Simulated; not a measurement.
The numbers below are computed, except where a source is named.
All-electron atom: the lawrencium ion Lr39+ in [Kr] 4d10 4f14 5s2 5p2.

Code: a radial shooting solver on a logarithmic mesh with Libxc functionals. Model: scalar-relativistic Kohn-Sham, LDA (Slater exchange, VWN5 correlation), spin-polarised, spherical densities, finite nucleus; open shells are filled with parallel spins first (spin-orbit coupling, left out, can overturn this in heavy ions); Fermi nuclear charge, rms radius 5.95 fm (estimated from 0.836 A^(1/3) + 0.57 fm).

Energy parts (eV):
| part | energy |
|---|---|
| total | -998882.11 |
| kinetic | 1245922.58 |
| electron-nucleus | -2503287.81 |
| Hartree | 272307.38 |
| exchange-correlation | -13824.26 |

Orbitals (lengths in bohr, moments of r in powers of bohr; r(90%) holds 90 % of the orbital's charge):
\begin{tabular}{lrrrr}
orbital & occ. & eigenvalue (eV) & <r^4> & r(90%) \\ \hline
1s up & 1 & -155010.8 & 1.046e-07 & 0.0215 \\
1s down & 1 & -155009.8 & 1.046e-07 & 0.0215 \\
2s up & 1 & -31424.59 & 0.00001345 & 0.0754 \\
2s down & 1 & -31423.97 & 0.00001345 & 0.0754 \\
2p up & 3 & -25187.12 & 0.00001402 & 0.0760 \\
2p down & 3 & -25186.32 & 0.00001402 & 0.0760 \\
3s up & 1 & -9185.425 & 0.0004708 & 0.183 \\
3s down & 1 & -9184.770 & 0.0004708 & 0.183 \\
3p up & 3 & -7494.029 & 0.0006197 & 0.196 \\
3p down & 3 & -7493.336 & 0.0006196 & 0.196 \\
3d up & 5 & -6281.133 & 0.0004855 & 0.185 \\
3d down & 5 & -6280.472 & 0.0004854 & 0.185 \\
4s up & 1 & -3408.040 & 0.008698 & 0.376 \\
4s down & 1 & -3407.009 & 0.008689 & 0.376 \\
4p up & 3 & -2850.175 & 0.01266 & 0.414 \\
4p down & 3 & -2848.993 & 0.01263 & 0.414 \\
4d up & 5 & -2383.568 & 0.01486 & 0.433 \\
4d down & 5 & -2382.246 & 0.01480 & 0.432 \\
4f up & 7 & -1927.832 & 0.01327 & 0.424 \\
4f down & 7 & -1926.547 & 0.01319 & 0.423 \\
5s up & 1 & -1675.351 & 0.1017 & 0.691 \\
5s down & 1 & -1669.731 & 0.1013 & 0.690 \\
5p up & 2 & -1464.456 & 0.1464 & 0.757 \\
5p down & 0 & -1458.205 & 0.1462 & 0.757 \\
5d up & 0 & -1271.399 & 0.1913 & 0.812 \\
5d down & 0 & -1265.068 & 0.1916 & 0.812 \\
6s up & 0 & -1004.271 & 0.6920 & 1.11 \\
6s down & 0 & -1000.255 & 0.6988 & 1.11 \\
\end{tabular}

The highest occupied level is 5p up at -1464.5 eV. The electron density at the nucleus is 1.774e+07 e/bohr^3 (large components only). The spin density at the nucleus is -192.6 e/bohr^3 (1s -60.7, 2s 18.5, 3s 15.1, 4s -10.0, 5s -155.4). Spin moment in Bohr magnetons: 2. The density falls to 0.001 e/bohr^3 at r = 1.19 bohr. For comparison, the ionisation energy in NIST's Atomic Spectra Database is 1570 eV (theoretical). In exact Kohn-Sham theory the highest level is minus the ionisation energy, but local and semilocal functionals leave it too shallow, through self-interaction and a potential that decays too fast; potentials with the right tail come closer.

Cost: the run behind this took 0.33 s on one thread (processor not recorded).
